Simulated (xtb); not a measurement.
xtb input:

```bash
xtb mol.xyz --gfn 2 --ohess tight --chrg -1 --uhf 1
```
mol.xyz:
```
3

Te    -0.02545751    -0.00739954     1.02893033
Cl     1.11191741     1.32604821    -0.48683041
Cl    -1.07712570    -1.32928558    -0.48805339
```

Problem. Which total energy does the run end on?

Solution. -12.47111 Eh (GFN2-xTB).
